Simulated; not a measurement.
The cluster NbC8⁺, relaxed as a singlet with RKS PBE-D4/def2-SVP, starting from the GFN2-xTB geometry. Force threshold 0.02 eV/Å.

In the def2 sets Nb takes a core potential; there is no spin–orbit coupling. The restricted singlet is unstable towards broken spin symmetry in Hartree–Fock (as tested in another run); at PBE-D4/def2-SVP this wasn't settled. The relaxation made no stability test and no search for a lower SCF solution. No other spin state of charge 1 was run. Another isomer (singlet) lies 0.04 eV lower at PBE0-D4/def2-TZVP; other spin states weren't run for this one.

Start:

```xyz
9

Nb   -0.523   -0.891   -2.236
C    -0.159    1.885    0.456
C     0.240    1.285    1.486
C    -0.512    1.736   -0.815
C    -0.740    1.138   -1.901
C     0.418   -1.897    0.413
C     0.552    0.065    1.898
C     0.609   -1.116    1.470
C     0.116   -2.205   -0.771
```

```csv
step,energy (eV),largest force component (eV/Å),SCF passes
1,-9812.5212,3.469,45
2,-9812.8855,1.473,35
3,-9812.9032,1.475,36
4,-9812.9671,0.416,28
5,-9812.9714,0.635,28
6,-9812.9796,0.146,27
7,-9812.9803,0.020,30
8,-9812.9803,0.004,22
```

Force components are those of the run's own axes.

End:

```tsv
atom	x (Å)	y (Å)	z (Å)
Nb1	-0.545	-0.927	-2.327
C2	-0.154	1.884	0.471
C3	0.257	1.302	1.554
C4	-0.477	1.604	-0.765
C5	-0.710	0.967	-1.887
C6	0.385	-1.760	0.373
C7	0.565	0.099	1.962
C8	0.611	-1.105	1.482
C9	0.067	-2.063	-0.862
```

By distances, no bond broke or formed. The bond that changes most is Nb1–C9, from 2.07 to 1.95 Å (atoms count from 1).

No frequencies were taken in this run, so the end may be a saddle point.

It took 9.5 s on 4 threads of Intel Xeon on a shared host.
